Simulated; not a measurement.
Reactions of `C[SiH](C)CCl`.

Calculated with an electronic-structure code (gas phase, PBE0-D4/def2-TZVP geometries, no zero-point term in ΔE). CCSD(T)/CBS is the MP2 limit (def2-TZVPP, def2-QZVPP) plus CCSD(T) − MP2 in def2-TZVPP, frozen cores. This one scheme is used for every species. DFT in def2-TZVPP. Elements past krypton have def2 core potentials. For Ga, Ge, I outer-core shells are correlated without core-valence functions, which leaves a few kJ/mol of doubt a bond. Scalar relativity is left out up to krypton. Each species was taken in one conformer, which may not be the lowest.

```json
{"reaction": "`C[SiH](C)CCl` + `COCCO` → `CO[SiH](C)C` + `OCCCCl`", "B2PLYP (kJ/mol)": "-131", "MP2/CBS(def2) (kJ/mol)": "-137"}
{"reaction": "`C[SiH](C)CCl` + `O[SiH](F)S` → `C[SiH](S)CCl` + `C[SiH](O)F`", "B2PLYP (kJ/mol)": "-4", "MP2/CBS(def2) (kJ/mol)": "-6"}
{"reaction": "`C[SiH](C)CCl` + `C[NH][GaH2]` → `C[SiH](C)[NH][GaH2]` + `CCCl`", "B2PLYP (kJ/mol)": "-113", "MP2/CBS(def2) (kJ/mol)": "-118"}
{"reaction": "`C[SiH](C)CCl` + `SS` → `C[SiH](S)CCl` + CH₃SH", "B2PLYP (kJ/mol)": "-48", "MP2/CBS(def2) (kJ/mol)": "-54"}
{"reaction": "`C[SiH](C)CCl` + `CC(Cl)B(F)F` → `C[SiH](Cl)CCl` + `CC(C)B(F)F`", "B2PLYP (kJ/mol)": "-123", "MP2/CBS(def2) (kJ/mol)": "-129"}
{"reaction": "`C[SiH](C)CCl` + `ICI` → `C[SiH](C)I` + `ClCCI`", "B2PLYP (kJ/mol)": "-130", "MP2/CBS(def2) (kJ/mol)": "-135"}
{"reaction": "`C[SiH](C)CCl` + `FC[NH][AlH2]` → `C[SiH](C)[NH][AlH2]` + `FCCCl`", "B2PLYP (kJ/mol)": "-72", "MP2/CBS(def2) (kJ/mol)": "-76"}
{"reaction": "`C[SiH](C)CCl` + `[Cl][AlH][Cl]` → `C[SiH](C)[AlH][Cl]` + `ClCCl`", "B2PLYP (kJ/mol)": "239", "MP2/CBS(def2) (kJ/mol)": "252"}
{"reaction": "`C[SiH](C)CCl` + `O[SiH](O)S[SiH2]Cl` → `C[SiH](C)S[SiH2]Cl` + `O[SiH](O)CCl`", "B2PLYP (kJ/mol)": "-1", "MP2/CBS(def2) (kJ/mol)": "-5"}
{"reaction": "`C[SiH](C)CCl` + `F[CH2][GeH3]` → `C[SiH](F)CCl` + `C[CH2][GeH3]`", "B2PLYP (kJ/mol)": "-202", "MP2/CBS(def2) (kJ/mol)": "-215"}
```

(1) Give the CCSD(T)/CBS values in the same order. (An estimate is asked.)

Largest T1 diagnostic: 0.015, for `C[NH][GaH2]`.

Results:

(1) The calculation gave: -131, -5, -114, -50, -125, -130, -75, 241, -4, -206 kJ/mol.

Wall times of runs on species here (4 to 15 atoms): PBE0-D4/def2-TZVPP single point (30 runs), 0.35 to 15 s each on 2 to 4 threads, plus one NVIDIA H100 GPU for 2 of the runs; PBE0-D4/def2-TZVP vibrational analysis (18 runs), 7.5 s to 4.5 min each on 2 to 4 threads, plus one NVIDIA H100 GPU for 2 of the runs. They ran on various AMD EPYC, Arm Neoverse and Intel Xeon processors (where recorded). Some hosts and some GPUs were shared, so the times are rough. The program was a development build.
